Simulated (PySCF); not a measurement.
Computed shifts of a molecule C2H4BFO2, PBE0/pcSseg-1 (PySCF), GIAO, gas phase, atoms alike by connectivity averaged where their shifts nearly agree, in ppm (number of nuclei): ¹⁹F: -68.1 (1). ¹H: 4.56 (1), 2.45 (3). ¹³C: 173.7 (1), 26.0 (1). References: ¹¹B against BF3 (σ = 88.8 ppm); ¹⁹F against CFCl3 (σ = 167.2 ppm); ¹H against TMS (σ = 31.56 ppm); ¹⁷O against H2O (σ = 334.2 ppm); ¹³C against TMS (σ = 186.3 ppm), references at their B3LYP-D3(BJ)/def2-TZVP geometries, non-relativistic. Coordinates come from a B3LYP-D3(BJ)/def2-SVP optimisation. One conformer was computed; it need not be the lowest.

**Question.** Which molecule gave these data?
A) OB1OC[C@H]1F
B) CC(=O)OBF
C) FB1OCCO1
D) CB(F)OC=O

**Answer.** B, CC(=O)OBF
